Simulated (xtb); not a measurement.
A geometry relaxed with xtb with GFN2-xTB, charge 0, multiplicity 1:

```xyz
9

N     -1.4324    -0.4220    -0.3096
Si    -0.0740     0.6037    -0.0151
N      1.4900    -0.0482     0.3215
H     -1.5126    -0.9344    -1.1720
H     -1.8602    -0.9370     0.4413
H     -0.4290     1.3493     1.1876
H      0.0980     1.3528    -1.2552
H      1.6860    -0.4832     1.2073
H      2.0341    -0.4810    -0.4059
```

Q: Write the SMILES and the bond lengths and angles.

A: `N[SiH2]N`
Bonds (Å): N1–Si2 1.727, N1–H4 1.006, N1–H5 1.006, Si2–N3 1.727, Si2–H6 1.459, Si2–H7 1.459, N3–H8 1.006, N3–H9 1.006. Angles (°): Si2–N1–H4 120.7, Si2–N1–H5 120.7, H4–N1–H5 110.2, N1–Si2–N3 121.4, N1–Si2–H6 104.6, N1–Si2–H7 104.6, N3–Si2–H6 104.6, N3–Si2–H7 104.6, H6–Si2–H7 117.8, Si2–N3–H8 120.7, Si2–N3–H9 120.7, H8–N3–H9 110.2.
